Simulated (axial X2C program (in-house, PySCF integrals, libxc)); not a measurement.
# Rf⁺: configurations by level of theory

Computed with an in-house all-electron X2C program for linear molecules (integrals from PySCF), basis dyall-cv3z (cores contracted in-house), spin-free (one-electron X2C) and two-component (2c, atomic mean-field Coulomb and Gaunt terms). Energies in eV from the lowest row of each column (rows without correlated energies are left out; n/a marks j-coupled starts, which PBE0 does not hold); electrons by l are Mulliken totals of the Hartree–Fock solution, and PBE0 can relax to another configuration under the same block occupation. Coupled cluster uses truncated natural virtuals with an MP2 remainder. Frozen shells in the correlated columns: 5 s, 4 p, 3 d, 2 f.

The low spin-free determinants:

```csv
electrons by l,"M_S, M_L",HF,MP2,CCSD(T),PBE0
s14 p30 d31 f28,"1/2, 0",0.06,0.00,0.00,0.00
s13.9 p30 d31.1 f28,"1/2, 2",0.00,0.05,0.01,0.08
s14 p30 d31 f28,"1/2, 1",0.13,0.04,0.01,0.06
```

And the two-component ones:

```tsv
electrons by l	2M_J	HF	MP2	CCSD(T)	PBE0
s14 p30 d31 f28	1	0.22	0.00	0.00	0.06
s13.8 p30 d31.2 f28	3	0.00	0.03	0.00	0.00
```

Tabulated ground level (NIST Atomic Spectra Database, from theory): J = 3/2; in such heavy atoms levels mix terms and configurations.

Spin-free rows of one term, and 2c rows of one J level, should be degenerate; broken spherical symmetry, the missing current term of PBE0 and determinants that mix terms or J levels spread them. The search is wide but not exhaustive and can miss a configuration; gaps between s and d configurations can be off by some tenths of an eV with this basis and core.

The run took 4.3 min on 1 thread of Arm Neoverse V1, on a shared host.
